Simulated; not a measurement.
Results of a calculation; reference values are marked as such.
Species: the iodine ion I3+. Configuration: [Kr] 4d9 5s2 5p2 6s1 (not the ground configuration).

Code: a radial shooting solver on a logarithmic mesh with Libxc functionals. Model: Dirac Kohn-Sham, LDA (Slater exchange, Perdew-Wang correlation), spin-unpolarised, spherical densities, finite nucleus; open shells are shared between the two j in proportion to 2j + 1; Fermi nuclear charge, rms radius 4.75 fm.

Energy parts (hartree):
part                        energy
total                  -7108.20425
kinetic                 7532.42262
electron-nucleus      -17198.62115
Hartree                 2731.95193
exchange-correlation    -173.95766

Orbitals (lengths in bohr, moments of r in powers of bohr; r(max) is where P^2 peaks):
| orbital | occ. | eigenvalue (hartree) | r(max) | small-component weight |
|---|---|---|---|---|
| 1s1/2 | 2 | -1211.625 | 0.01755 | 3.80e-02 |
| 2s1/2 | 2 | -188.6921 | 0.09935 | 8.13e-03 |
| 2p1/2 | 2 | -177.2490 | 0.07614 | 8.17e-03 |
| 2p3/2 | 4 | -166.2858 | 0.08094 | 7.76e-03 |
| 3s1/2 | 2 | -39.46649 | 0.2861 | 2.41e-03 |
| 3p1/2 | 2 | -34.72586 | 0.2724 | 2.35e-03 |
| 3p3/2 | 4 | -32.66202 | 0.2831 | 2.24e-03 |
| 3d3/2 | 4 | -24.27685 | 0.2297 | 2.12e-03 |
| 3d5/2 | 6 | -23.84214 | 0.2327 | 2.09e-03 |
| 4s1/2 | 2 | -8.29488 | 0.6789 | 7.03e-04 |
| 4p1/2 | 2 | -6.62871 | 0.6957 | 6.43e-04 |
| 4p3/2 | 4 | -6.21497 | 0.7199 | 6.07e-04 |
| 4d3/2 | 3.6 | -3.51508 | 0.7657 | 4.72e-04 |
| 4d5/2 | 5.4 | -3.44828 | 0.7741 | 4.62e-04 |
| 5s1/2 | 2 | -1.95693 | 1.599 | 1.56e-04 |
| 5p1/2 | 0.666667 | -1.51339 | 1.759 | 1.27e-04 |
| 5p3/2 | 1.33333 | -1.44955 | 1.820 | 1.20e-04 |
| 5d3/2 | 0 | -0.84353 | 2.356 | 7.20e-05 |
| 5d5/2 | 0 | -0.83599 | 2.379 | 7.11e-05 |
| 6s1/2 | 1 | -0.74270 | 3.551 | 4.61e-05 |
| 6p1/2 | 0 | -0.60858 | 4.004 | 3.89e-05 |
| 6p3/2 | 0 | -0.59215 | 4.108 | 3.77e-05 |
| 7s1/2 | 0 | -0.36897 | 6.568 | 2.17e-05 |

The highest occupied level is 6s1/2 at -20.210 eV. The configuration is held as typed, so some empty levels lie below it. The density falls to 0.001 e/bohr^3 at r = 4.56 bohr.

Run time: the run behind this took 0.19 s of wall time on one thread (processor not recorded).
